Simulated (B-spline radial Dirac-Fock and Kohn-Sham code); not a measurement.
Binding energies of Ce⁴⁺

System: the Ce⁴⁺ ion, configuration [Kr] 4d10 5s2 5p6, inside a Watson sphere of charge -4 and radius 2.4 Å (a model of the Madelung potential; inside it an electron's potential energy is raised by 24.0 eV); nuclear rms radius 4.8771 fm (A = 140).

The run's input, task.json:

```json
{"items": [{
  "Z": 58,
  "q": 4,
  "cfg": [[1, 0, 2], [2, 0, 2], [2, 1, 6], [3, 0, 2], [3, 1, 6], [3, 2, 10], [4, 0, 2], [4, 1, 6], [4, 2, 10], [5, 0, 2], [5, 1, 6]],
  "A": 140,
  "rrms": 4.8771,
  "watson": [-4, 2.4],
  "do": ["binding"]
}]}
```

Launch: `python xray_run.py task.json out`

Model: Dirac-Fock ΔSCF + Breit + QED. Program: a B-spline atomic structure program. Electron correlation is not included. Energies are counted from the vacuum level.

All terms are in eV, carry their sign (relaxation lowers the binding energy) and add up to the binding energy; ⟨r⟩ is the mean radius of the orbital in the initial state.

```
subshell  −ε (Koopmans)  relaxation    Breit     QED  binding energy  ⟨r⟩ (bohr)
      1s        40698.5      -68.65  -103.14  -52.90         40473.8       0.025
      2s         6642.3      -35.96   -10.24   -6.90          6589.2       0.105
   2p1/2         6255.5      -39.87   -17.15    0.40          6198.9       0.088
   2p3/2         5807.6      -38.15   -11.11   -0.37          5757.9       0.094
      3s         1494.4      -15.07    -1.56   -1.47          1476.4       0.277
   3p1/2         1329.9      -15.72    -2.79    0.08          1311.5       0.267
   3p3/2         1239.8      -15.03    -1.60   -0.07          1223.1       0.279
   3d3/2          955.6      -16.92    -0.96    0.15           937.9       0.251
   3d5/2          936.6      -16.64    -0.49    0.09           919.5       0.254
      4s          338.8       -4.94    -0.25   -0.32           333.3       0.635
   4p1/2          275.1       -4.79    -0.49    0.03           269.9       0.653
   4p3/2          255.4       -4.51    -0.23    0.00           250.7       0.678
   4d3/2          148.4       -4.20    -0.06    0.04           144.2       0.732
   4d5/2          144.9       -4.11     0.03    0.03           140.9       0.741
      5s          65.59       -0.66    -0.04   -0.06           64.83       1.476
   5p1/2          44.56       -0.61    -0.07    0.01           43.89       1.610
   5p3/2          41.14       -0.55    -0.03    0.00           40.57       1.671
```

For the deepest level, K (1s), the Breit terms make up -0.255 % of the binding energy, QED -0.131 % and orbital relaxation -0.170 %.

Values without a named source are computed, but for edge energies of neutral atoms, which are taken from tables.
